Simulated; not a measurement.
Values are calculated unless marked as measured or tabulated.
Problem. Coherent X-ray form factor from a spherical all-electron density. Level of theory: Dirac Kohn-Sham, PBE, spin-unpolarised, spherical densities, finite nucleus; Fermi nuclear charge, rms radius of each element as measured or else 0.836 A^(1/3) + 0.57 fm (a radial shooting solver on a logarithmic mesh with Libxc functionals).

sin(theta)/lambda (1/angstrom)  f0 (electrons)
0.05                                    87.143
0.1                                     84.733
0.15                                    81.193
0.2                                     77.046
0.25                                    72.756
0.3                                     68.635
0.4                                     61.389
0.5                                     55.402
0.6                                     50.290
0.8                                     41.887
1                                       35.438
1.25                                    29.245
1.5                                     24.357
2                                       17.735

The species is in the configuration that NIST lists as its ground one. Which atom or ion scatters so?

Solution. The uranium ion U4+, [Rn] 5f2. Extrapolating in s^2 from the first two rows gives f0(0) = 87.9, near the electron count 88; among species with that count, the fall with angle is slower the higher Z, and the table is that of Z = 92; from so few rows the species is fixed only to a neighbour or two.

The calculation behind this took 0.16 s (wall time) on one thread (processor not recorded).
